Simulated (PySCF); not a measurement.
AlBr2 (SMILES [Br][Al+][Br]), charge +1, singlet, geometry from GFN2-xTB (such geometries of metal compounds can be far from the true shape), with bond 3-1 at 1.8 times its length. At this stretch the RHF solution is unstable towards a broken-symmetry UHF solution of lower energy, which the input then follows. The orbital energies and charges below are those of the RHF solution.

The PySCF input:
```python
from pyscf import gto, scf

mol = gto.M(
    atom='''
Al    0.00000000    0.00000000    0.00000000
Br   -0.00000000   -0.00000000   -2.20949008
Br    0.00000000    0.00000000    3.97708214
''',
    basis='sto-3g',
    charge=1,
    verbose=4,
)

mf = scf.RHF(mol)
mf.kernel()
mo_i, mo_e, stable_i, stable_e = mf.stability(internal=True, external=True, return_status=True, nroots=6, tol=1e-6)
print('internally stable:', stable_i, ' externally stable:', stable_e)
if not stable_e:
    umf = mf.to_uhf() if not hasattr(mf, 'xc') else mf.to_uks()
    umf.scf_summary = {}
    umf.kernel(umf.make_rdm1(mo_e, umf.mo_occ))
```

Q: Give the number of basis functions at the level HF/STO-3G run with PySCF.

A: 45

Q: Estimate the HOMO energy of the RHF/STO-3G solution, before the UHF step.

A: -11.33 eV

Q: Give the Mulliken (on the basis functions themselves) charges in atom order of the RHF/STO-3G solution.

A: Al1 0.91, Br2 -0.14, Br3 0.23

Q: What HOMO-LUMO gap does the RHF/STO-3G solution have, before the UHF step?

A: 4.39 eV
